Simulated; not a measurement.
Reactions of `[CH3][SnH]([OH])[OH]`.

Calculated with an electronic-structure code (gas phase, PBE0-D4/def2-TZVP geometries, no zero-point term in ΔE). CCSD(T)/CBS is the MP2 limit (def2-TZVPP, def2-QZVPP) plus CCSD(T) − MP2 in def2-TZVPP, frozen cores. This one scheme is used for every species. Functionals use def2-TZVPP. def2 core potentials past Kr. For Ge, Sn outer-core shells are correlated without core-valence functions, which leaves a few kJ/mol of doubt a bond. Scalar relativity is left out up to krypton. Each species was taken in one conformer, which may not be the lowest.

```json
{"reaction": "`[CH3][SnH]([OH])[OH]` + H₂ → `[OH][SnH2][OH]` + CH₄", "PBE-D4 (kcal/mol)": "-7.4", "CCSD(T)/CBS(def2) (kcal/mol)": "-6.1"}
{"reaction": "`[CH3][SnH]([OH])[OH]` + `COB(S)S` → `C[O][SnH]([CH3])[OH]` + `OB(S)S`", "PBE-D4 (kcal/mol)": "3.4", "CCSD(T)/CBS(def2) (kcal/mol)": "3.7"}
{"reaction": "`[CH3][SnH]([OH])[OH]` + `S[SiH](Cl)Cl` → `[OH][SnH2][OH]` + `CS[SiH](Cl)Cl`", "PBE-D4 (kcal/mol)": "9.1", "CCSD(T)/CBS(def2) (kcal/mol)": "11.5"}
{"reaction": "`[CH3][SnH]([OH])[OH]` + `C[Si](N)(O)Cl` → `[OH][SnH]([OH])[Cl]` + `C[Si](C)(N)O`", "PBE-D4 (kcal/mol)": "2.2", "CCSD(T)/CBS(def2) (kcal/mol)": "2.9"}
{"reaction": "`[CH3][SnH]([OH])[OH]` → `C[O][SnH2][OH]`", "PBE-D4 (kcal/mol)": "23.8", "CCSD(T)/CBS(def2) (kcal/mol)": "25.6"}
{"reaction": "`[CH3][SnH]([OH])[OH]` + H₂O → `[OH][SnH]([OH])[OH]` + CH₄", "PBE-D4 (kcal/mol)": "-10.3", "CCSD(T)/CBS(def2) (kcal/mol)": "-9.7"}
{"reaction": "`[CH3][SnH]([OH])[OH]` → H₂O + `[CH3][Sn][OH]`", "PBE-D4 (kcal/mol)": "8.3", "CCSD(T)/CBS(def2) (kcal/mol)": "12.5"}
{"reaction": "`[CH3][SnH]([OH])[OH]` + `C=N` → `C=[N][SnH]([CH3])[OH]` + H₂O", "PBE-D4 (kcal/mol)": "7.0", "CCSD(T)/CBS(def2) (kcal/mol)": "6.8"}
{"reaction": "`[CH3][SnH]([OH])[OH]` + `[SH][Ge][Cl]` → `[CH3][SnH]([OH])[SH]` + `[OH][Ge][Cl]`", "PBE-D4 (kcal/mol)": "-8.3", "CCSD(T)/CBS(def2) (kcal/mol)": "-9.0"}
```

Largest T1 diagnostic: 0.016, for `[CH3][Sn][OH]`.

Wall-clock times of runs on species here (2 to 14 atoms): PBE-D4/def2-TZVPP single point (21 runs), 0.1 to 39 s each on 2 to 4 threads, plus one NVIDIA H100 GPU for 2 of the runs; PBE0-D4/def2-TZVP vibrational analysis (15 runs), 0.15 s to 8.4 min each on 2 to 4 threads. They ran on various AMD EPYC, Arm Neoverse and Intel Xeon processors (where recorded). Some hosts and some GPUs were shared with other jobs. The program was a development build.
